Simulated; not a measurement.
Input (B3LYP-D3(BJ)/def2-TZVP):

Input:
```yaml
crystal:
  periodic: [false, false, false]
  atoms:
    - {symbol: Al, position_ang: [0.18048716, -0.01767921, -0.15750822]}
    - {symbol: O, position_ang: [1.43648605, -0.16770494, -1.07523069]}
    - {symbol: Br, position_ang: [-1.61817021, 0.19715401, 1.15665474]}
basis:
  gaussian:
    orbitals: def2-TZVP
hamiltonian:
  xc: b3lyp
  dispersion: d3bj
relax: {f_tol: 0.002, max_steps: 150}
```

End of the output:

```
mean field evaluation 2: about -78503.6479 eV, gradient 1.9e2 eV
mean field evaluation 4: about -78692.3559 eV, gradient 2.5e1 eV
mean field evaluation 8: about -78693.5899 eV, gradient 2.5e-1 eV
mean field evaluation 16: about -78693.9449 eV, gradient 1.3e-3 eV
mean field -78693.94485461 eV, -2891.9491327354 hartree, gradient 2.0e-5 eV, S^2 0.000000; 0 other end points of the search recorded, 0 dependent functions left out
the calculation of the forces begins
reference -78693.94506105 eV, -2891.9491403219 hartree; 28, 28 occupied and 88, 88 virtual orbitals, 823 factors
relax step   1: F+E_penalty+E_count = -78694.06118566 eV  Δ(F+E_penalty+E_count) = +0.000e0 eV  max|allowed force component| = 1.491e0 eV/Å  Δτ_max = 0.0000 Å  (30 SCF iters, accepted)
these checks for a lower state are left out or cut short: starts, cluster_reference, orbital_swaps, neighbouring_geometries, increment
integrals: 0.04 GiB planned
823 factors; their error is unknown
mean field: 0.37 GiB planned
mean field -78693.96708259 eV, -2891.9499495987 hartree, gradient 1.2e-5 eV, S^2 0.000000; 0 other end points of the search recorded, 0 dependent functions left out
the calculation of the forces begins
reference -78693.96728881 eV, -2891.9499571769 hartree; 28, 28 occupied and 88, 88 virtual orbitals, 823 factors
relax step   2: F+E_penalty+E_count = -78694.08338387 eV  Δ(F+E_penalty+E_count) = -2.220e-2 eV  max|allowed force component| = 6.624e-1 eV/Å  Δτ_max = 0.0101 Å  (32 SCF iters, accepted)
these checks for a lower state are left out or cut short: starts, cluster_reference, orbital_swaps, neighbouring_geometries, increment
integrals: 0.04 GiB planned
823 factors; their error is unknown
mean field: 0.37 GiB planned
mean field evaluation 32: about -78693.9741 eV, gradient 4.8e-5 eV
mean field -78693.97411768 eV, -2891.9502081332 hartree, gradient 1.3e-5 eV, S^2 0.000000; 0 other end points of the search recorded, 0 dependent functions left out
the calculation of the forces begins
reference -78693.97432383 eV, -2891.9502157091 hartree; 28, 28 occupied and 88, 88 virtual orbitals, 823 factors
relax step   3: F+E_penalty+E_count = -78694.09021641 eV  Δ(F+E_penalty+E_count) = -6.833e-3 eV  max|allowed force component| = 3.810e-2 eV/Å  Δτ_max = 0.0102 Å  (32 SCF iters, accepted)
these checks for a lower state are left out or cut short: starts, cluster_reference, orbital_swaps, neighbouring_geometries, increment
integrals: 0.04 GiB planned
823 factors; their error is unknown
mean field: 0.37 GiB planned
mean field -78693.97415840 eV, -2891.9502096296 hartree, gradient 2.6e-5 eV, S^2 0.000000; 0 other end points of the search recorded, 0 dependent functions left out
the calculation of the forces begins
reference -78693.97436454 eV, -2891.9502172054 hartree; 28, 28 occupied and 88, 88 virtual orbitals, 823 factors
relax step   4: F+E_penalty+E_count = -78694.09024187 eV  Δ(F+E_penalty+E_count) = -2.546e-5 eV  max|allowed force component| = 1.255e-4 eV/Å  Δτ_max = 0.0007 Å  (32 SCF iters, accepted)
integrals: 0.04 GiB planned
823 factors; their error is unknown
mean field: 0.37 GiB planned
mean field evaluation 64: about -78693.9741 eV, gradient 6.2e-2 eV
mean field -78693.97415840 eV, -2891.9502096296 hartree, gradient 2.6e-5 eV, S^2 0.000000; 1 other end points of the search recorded, 0 dependent functions left out
the calculation of the forces begins
reference -78693.97436454 eV, -2891.9502172054 hartree; 28, 28 occupied and 88, 88 virtual orbitals, 823 factors
Total energy: -78694.09044802 eV, -2891.9544831943 hartree
Atom 0 at     0.167144    -0.016089    -0.147777 Å, force     0.000092    -0.000011    -0.000067 eV/Å
Atom 1 at     1.450818    -0.169415    -1.085692 Å, force    -0.000125     0.000015     0.000092 eV/Å
Atom 2 at    -1.619159     0.197273     1.157384 Å, force     0.000034    -0.000004    -0.000025 eV/Å
Dipole moment:    -0.702874     0.083954     0.513554 e Å
```
